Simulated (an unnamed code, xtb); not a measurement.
# Two isomers of C4H4BFS

Structure a: `FC1=CB(S)C=C1`, a singlet. Structure b: `FB1C=CC=C1S`, a singlet. Both are isolated molecules in the gas phase, relaxed with B3LYP/def2-SVP; the shapes shown needn't be the lowest conformers.

a (Å):

```yaml
atoms:
  - { symbol: C, position_ang: [1.3096, -0.8450, -2.3872] }
  - { symbol: C, position_ang: [0.8998, -1.5975, -1.3481] }
  - { symbol: C, position_ang: [1.8673, 0.6435, -0.6778] }
  - { symbol: C, position_ang: [1.8876, 0.4895, -2.0146] }
  - { symbol: B, position_ang: [1.2222, -0.6996, -0.1092] }
  - { symbol: F, position_ang: [1.2524, -1.1634, -3.6768] }
  - { symbol: S, position_ang: [0.9040, -1.1506, 1.5914] }
  - { symbol: H, position_ang: [0.4586, -2.5886, -1.4460] }
  - { symbol: H, position_ang: [1.3735, -0.0241, 2.1783] }
  - { symbol: H, position_ang: [2.2340, 1.5319, -0.1595] }
  - { symbol: H, position_ang: [2.2531, 1.1854, -2.7751] }
```

b (Å):

```xyz
11

C     0.5813   -1.4285   -0.1230
C     1.2147   -0.4350    0.5451
C     1.9890    0.5026   -0.3368
C     1.8812    0.1410   -1.6369
B     0.9442   -1.1637   -1.6172
F     0.5879   -1.8372   -2.6991
S     2.6029    0.9239   -3.0232
H    -0.0259   -2.1997    0.3512
H     1.1943   -0.2877    1.6307
H     2.5491    1.3504    0.0665
H     2.1040    0.0761   -3.9528
```

Runs give these differences E(b) − E(a): GFN2-xTB −0.538 eV; HF/STO-3G −0.603 eV (at GFN2-xTB geometries); r2SCAN-D4/def2-SVP −0.699 eV (at GFN2-xTB geometries).

Task: Estimate E(b) − E(a) at the level CCSD(T)/def2-SVP + ΔMP2/def2-TZVPP.

Result: Calculated at CCSD(T)/def2-SVP + ΔMP2/def2-TZVPP: E(b) − E(a) = −0.796 eV, so structure b lies lower.

How the difference moves with the method:

```tsv
level	geometry	E(b) − E(a) (eV)	departure from the last row (eV)	job, with rough time for the two
GFN2-xTB	GFN2-xTB	−0.538	+0.258	optimisation
HF/STO-3G	GFN2-xTB	−0.603	+0.193	single point, 2.5 s
r2SCAN-D4/def2-SVP	GFN2-xTB	−0.699	+0.097	single point, 14 s
B3LYP/def2-SVP	B3LYP/def2-SVP	−0.746	+0.050	optimisation, 2.4 min
HF/def2-SVP	B3LYP/def2-SVP	−0.781	+0.015	part of the CCSD(T) run
MP2/def2-SVP	B3LYP/def2-SVP	−0.803	−0.008	part of the CCSD(T) run
CCSD(T)/def2-SVP	B3LYP/def2-SVP	−0.758	+0.038	single point
CCSD(T)/def2-SVP + ΔMP2/def2-TZVPP	B3LYP/def2-SVP	−0.796		single point, 3.1 min
```

As drawn, b has 1 B–F, 1 C–S in place of 1 C–F, 1 B–S.

None of the levels shown reverses the order. The largest departure from CCSD(T)/def2-SVP + ΔMP2/def2-TZVPP is that of GFN2-xTB, 0.258 eV. The last row adds to CCSD(T) the change of the MP2 difference between the two basis sets, here −0.038 eV.

With thermal terms from frequencies at re-optimised GFN2-xTB minima (ideal gas, soft modes damped towards free rotors, one conformer each, 298.15 K, 1 atm): the zero-point term adds −0.010 eV; ΔH is −0.799 and ΔG −0.810 eV.

The correlated steps freeze 11 core orbitals. Run with the unnamed code, xtb 6.7.1; the last row on 2 threads of AMD EPYC (Zen 3) on a shared host.
